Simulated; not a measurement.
Reactions of C2H8BGaO, SMILES `[BH2][GaH][O]CC`.

Calculated with an electronic-structure code (gas phase, PBE0-D4/def2-TZVP geometries, no zero-point term in ΔE). CCSD(T)/CBS is the MP2 limit (def2-TZVPP, def2-QZVPP) plus CCSD(T) − MP2 in def2-TZVPP, frozen cores. This one scheme is used for every species, atoms too. Functionals use def2-TZVPP. B3LYP here is the variant with VWN-RPA as its local correlation; programs differ in this. Open shells (•) are unrestricted, without spin–orbit coupling. Spin–orbit coupling would lower the free atoms: a little for B, C, O; clearly for Ga. For Ga, Ge outer-core shells are correlated without core-valence functions, so the limit isn't a true one: a few kJ/mol of doubt a bond, and 10 to 20 or more in all where bonds break to atoms. Scalar relativity is left out up to krypton. Each species was taken in one conformer, which may not be the lowest. Close contacts that the SMILES don't draw, and that count in the energies: H···B 1.34 Å in `BB[SiH2]O`; O···Ga 2.13 Å in `B[CH]([GaH2])CO`.

```
                                                                             reaction  CCSD(T)/CBS(def2) (kJ/mol)
                  `[BH2][GaH][O]CC` + `[OH][GeH3]` → `CC[O][GeH3]` + `[BH2][GaH][OH]`                           ?
                    `[BH2][GaH][O]CC` + `C[SiH2]F` → `[BH2][GaH][CH2][SiH2]F` + `CCO`                          63
                         `[BH2][GaH][O]CC` + `O[SiH2]F` → `BO[SiH2]F` + `CC[O][GaH2]`                        -138
                                         `[BH2][GaH][O]CC` → `[BH2][GaH][OH]` + `C=C`                           ?
                         `[BH2][GaH][O]CC` + `B[SiH2]O` → `BB[SiH2]O` + `CC[O][GaH2]`                           ?
                                `[BH2][GaH][O]CC` + SiH₄ → `[BH2][GaH][SiH3]` + `CCO`                          50
`[BH2][GaH][O]CC` + `[CH3][Al]([CH3])[NH2]` → `B[NH][Al]([CH3])[CH3]` + `CC[O][GaH2]`                        -137
                              `[BH2][GaH][O]CC` + `CCF` → `[BH2][GaH][CH2]CF` + `CCO`                          76
                                                `[BH2][GaH][O]CC` → `B[CH]([GaH2])CO`                         -19
                                      `[BH2][GaH][O]CC` → B• + 2 C• + Ga• + 8 H• + O•                        4515
```

Task: Fill in the missing values. (Best estimate.)

Result: the program gave: `[BH2][GaH][O]CC` + `[OH][GeH3]` → `CC[O][GeH3]` + `[BH2][GaH][OH]`: -1.9 kJ/mol; `[BH2][GaH][O]CC` → `[BH2][GaH][OH]` + `C=C`: +64.1 kJ/mol; `[BH2][GaH][O]CC` + `B[SiH2]O` → `BB[SiH2]O` + `CC[O][GaH2]`: -40.1 kJ/mol.

Largest T1 diagnostic: 0.015, for `[BH2][GaH][OH]`.

Wall times of runs on species here (5 to 14 atoms): PBE0-D4/def2-TZVPP single point (20 runs), 0.4 to 5.5 s each on 2 to 4 threads, plus one NVIDIA H100 GPU for 2 of the runs; MP2/def2-QZVPP single point (17 runs), 7 to 41 s each on 2 to 4 threads, plus one NVIDIA H100 GPU for 2 of the runs; PBE0-D4/def2-TZVP relaxation (20 runs), 2 s to 2.2 min each on 2 to 4 threads, plus one NVIDIA H100 GPU for 2 of the runs; PBE0-D4/def2-TZVP vibrational analysis (15 runs), 9 s to 2.9 min each on 2 to 4 threads. They ran on various AMD EPYC, Arm Neoverse and Intel Xeon processors (where recorded). Some hosts and some GPUs were shared with other jobs. The program was a development build.
